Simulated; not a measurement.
The numbers below are computed, except where a source is named.
Species: neutral platinum. Configuration: [Xe] 4f14 5d7 6s1 7s2 (not the ground configuration).

Level of theory: Dirac Kohn-Sham, LDA (Slater exchange, Perdew-Wang correlation), spin-unpolarised, spherical densities, finite nucleus; open shells fill j = l - 1/2 first; Fermi nuclear charge, rms radius 5.427 fm (a radial shooting solver on a logarithmic mesh with Libxc functionals).

Energy parts (hartree):
total: -18431.7961
kinetic: 21069.5903
electron-nucleus: -46300.9780
Hartree: 7145.7025
exchange-correlation: -346.1108

Orbitals (lengths in bohr, moments of r in powers of bohr; r(90%) holds 90 % of the orbital's charge):
| orbital | occ. | eigenvalue (hartree) | <r^2> | r(90%) |
|---|---|---|---|---|
| 1s1/2 | 2 | -2874.676 | 0.0004068 | 0.0314 |
| 2s1/2 | 2 | -505.1666 | 0.006153 | 0.112 |
| 2p1/2 | 2 | -484.5030 | 0.004359 | 0.0985 |
| 2p3/2 | 4 | -421.0379 | 0.005549 | 0.110 |
| 3s1/2 | 2 | -119.0606 | 0.04002 | 0.275 |
| 3p1/2 | 2 | -109.7266 | 0.03651 | 0.266 |
| 3p3/2 | 4 | -95.77899 | 0.04296 | 0.288 |
| 3d3/2 | 4 | -80.11851 | 0.03300 | 0.261 |
| 3d5/2 | 6 | -77.10934 | 0.03476 | 0.267 |
| 4s1/2 | 2 | -25.99077 | 0.1949 | 0.596 |
| 4p1/2 | 2 | -22.02512 | 0.1991 | 0.608 |
| 4p3/2 | 4 | -18.69415 | 0.2326 | 0.657 |
| 4d3/2 | 4 | -12.17050 | 0.2470 | 0.691 |
| 4d5/2 | 6 | -11.55092 | 0.2590 | 0.707 |
| 4f5/2 | 6 | -3.20687 | 0.3196 | 0.827 |
| 4f7/2 | 8 | -3.07971 | 0.3289 | 0.839 |
| 5s1/2 | 2 | -4.28855 | 1.012 | 1.36 |
| 5p1/2 | 2 | -3.01158 | 1.193 | 1.49 |
| 5p3/2 | 4 | -2.44850 | 1.429 | 1.63 |
| 5d3/2 | 4 | -0.74216 | 2.634 | 2.30 |
| 5d5/2 | 3 | -0.68406 | 2.825 | 2.38 |
| 6s1/2 | 1 | -0.54260 | 6.929 | 3.60 |
| 6p1/2 | 0 | -0.29532 | 10.63 | 4.54 |
| 6p3/2 | 0 | -0.24251 | 13.16 | 5.06 |
| 6d3/2 | 0 | -0.04182 | 51.61 | 10.1 |
| 6d5/2 | 0 | -0.03990 | 53.82 | 10.3 |
| 7s1/2 | 2 | -0.08983 | 47.87 | 9.35 |

The highest occupied level is 7s1/2 at -2.444 eV. The configuration is held as typed, so some empty levels lie below it. The electron density at the nucleus is 1.966e+06 e/bohr^3. Summed over all electrons, <r^2> = 141.3 bohr^2, which gives a Langevin (diamagnetic) susceptibility term of -112 x 10^-6 cm^3/mol. The density falls to 0.001 e/bohr^3 at r = 5.85 bohr.

The calculation behind this took 0.25 s of wall time on one thread (processor not recorded).
